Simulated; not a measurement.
Species: neutral francium. Configuration: [Rn] 7p1 (not the ground configuration).

All-electron calculation, Dirac Kohn-Sham, LDA (Slater exchange, Perdew-Wang correlation), spin-unpolarised, spherical densities, point nucleus; open shells fill j = l - 1/2 first. Program: a radial shooting solver on a logarithmic mesh with Libxc functionals.

Energy parts (hartree):
total: -24316.0931
kinetic: 29006.3299
electron-nucleus: -62119.2753
Hartree: 9217.1146
exchange-correlation: -420.2623

Orbitals (lengths in bohr, moments of r in powers of bohr; <r^-3> diverges for s and p1/2; r(max) is where P^2 peaks):
orbital  occ.  eigenvalue (hartree)    r(max)      <r^2>  <r^-3>      <r>
1s1/2       2             -3716.676  0.008947  0.0003055       -  0.01480
2s1/2       2             -679.3065   0.05277   0.004544       -  0.06148
2p1/2       2             -653.8719   0.03816   0.003166       -  0.05012
2p3/2       4             -547.0342   0.04647   0.004339   28850  0.05968
3s1/2       2             -167.5446    0.1486    0.02941       -   0.1599
3p1/2       2             -156.0076    0.1380    0.02656       -   0.1507
3p3/2       4             -131.7686    0.1547    0.03279    6982   0.1680
3d3/2       4             -113.1091    0.1194    0.02479    1235   0.1453
3d5/2       6             -108.0565    0.1239    0.02646   980.3   0.1505
4s1/2       2             -40.52501    0.3322     0.1386       -   0.3501
4p1/2       2             -35.42730    0.3288     0.1393       -   0.3496
4p3/2       4             -29.28571    0.3619     0.1687    1781   0.3853
4d3/2       4             -21.05550    0.3509     0.1712   291.2   0.3852
4d5/2       6             -19.91317    0.3608     0.1809   225.2   0.3962
4f5/2       6              -9.14158    0.3117     0.1840   52.93   0.3945
4f7/2       8              -8.86142    0.3161     0.1892   49.86   0.4002
5s1/2       2              -8.16168    0.7043     0.6294       -   0.7500
5p1/2       2              -6.28586    0.7304     0.6993       -   0.7886
5p3/2       4              -4.96012    0.8043     0.8551   381.2   0.8721
5d3/2       4              -2.26023    0.8937      1.182   47.73    1.017
5d5/2       6              -2.07678    0.9201      1.261   36.24    1.050
6s1/2       2              -1.09083     1.578      3.479       -    1.761
6p1/2       2              -0.62166     1.772      4.740       -    2.045
6p3/2       4              -0.45043     2.004      6.219   46.78    2.340
7p1/2       1              -0.05029     6.181      60.28       -    7.280
7p3/2       0              -0.04106     7.037      74.78   2.607    8.138

The highest occupied level is 7p1/2 at -1.369 eV. Summed over all electrons, <r^2> = 126.1 bohr^2, which gives a Langevin (diamagnetic) susceptibility term of -99.9 x 10^-6 cm^3/mol.

Time and hardware: the calculation behind this needed 0.3 s on one thread (processor not recorded).
